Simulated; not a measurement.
Reactions of CH7AlOSi (`CO[SiH2][AlH2]`).

Calculated with an electronic-structure code (gas phase, PBE0-D4/def2-TZVP geometries, no zero-point term in ΔE). CBS: MP2 limit from def2 TZ/QZ plus the TZ coupled-cluster correction, frozen cores. This one scheme is used for every species. Functionals use def2-TZVPP. For Ge, Se outer-core shells are correlated without core-valence functions, which leaves a few kJ/mol of doubt a bond. Scalar relativity is left out up to krypton. One conformer a species, not always the lowest. Close contacts that the SMILES don't draw, and that count in the energies: S···Al 2.52 Å in `[AlH2][SiH2]CS[SiH3]`.

```tsv
reaction	CCSD(T)/CBS(def2) (eV)
`CO[SiH2][AlH2]` + HCl → `[AlH2][SiH2]Cl` + CH₃OH	-0.12
`CO[SiH2][AlH2]` + `NBO` → `OB[NH][AlH2]` + `CO[SiH3]`	-0.98
`CO[SiH2][AlH2]` + `O[SiH3]` → `[AlH2][SiH2]O[SiH3]` + CH₃OH	-0.15
`CO[SiH2][AlH2]` + `[SiH3]SC[SiH2]Cl` → `[AlH2][SiH2]CS[SiH3]` + `CO[SiH2]Cl`	?
`CO[SiH2][AlH2]` + `NC#C[SiH3]` → `[AlH2][NH]C#C[SiH3]` + `CO[SiH3]`	-1.23
`CO[SiH2][AlH2]` + `CC(O)Cl` → `COC(C)Cl` + `O[SiH2][AlH2]`	-0.18
`CO[SiH2][AlH2]` + `CC(O)O` → `CC(O)[O][AlH2]` + `CO[SiH3]`	-1.48
`CO[SiH2][AlH2]` + `F[SiH](F)[GeH3]` → `F[SiH](F)[AlH2]` + `CO[SiH2][GeH3]`	?
`CO[SiH2][AlH2]` + PH₃ → `[AlH2][SiH2]P` + CH₃OH	0.56
`CO[SiH2][AlH2]` + H₂Se → `CO[SiH2][SeH]` + `[AlH3]`	?
```

(1) Fill in the missing values. (Best estimate.)

Largest T1 diagnostic: 0.014, for `[AlH2][SiH2]P`.

## Answers

(1) The calculation gave: `CO[SiH2][AlH2]` + `[SiH3]SC[SiH2]Cl` → `[AlH2][SiH2]CS[SiH3]` + `CO[SiH2]Cl`: -0.67 eV; `CO[SiH2][AlH2]` + `F[SiH](F)[GeH3]` → `F[SiH](F)[AlH2]` + `CO[SiH2][GeH3]`: +0.02 eV; `CO[SiH2][AlH2]` + H₂Se → `CO[SiH2][SeH]` + `[AlH3]`: -0.74 eV.

Wall times of runs on species here (2 to 14 atoms): PBE0-D4/def2-TZVPP single point (27 runs), 0.2 to 7.5 s each; PBE0-D4/def2-TZVP relaxation (27 runs), 0.65 s to 4.6 min each; CCSD(T)/def2-TZVPP single point (27 runs), 0.25 s to 20 min each; PBE0-D4/def2-TZVP vibrational analysis (24 runs), 1.5 s to 3.6 min each. They ran on 2 to 4 threads of various AMD EPYC, Arm Neoverse and Intel Xeon processors (where recorded). Some hosts were shared, and the program was a development build.
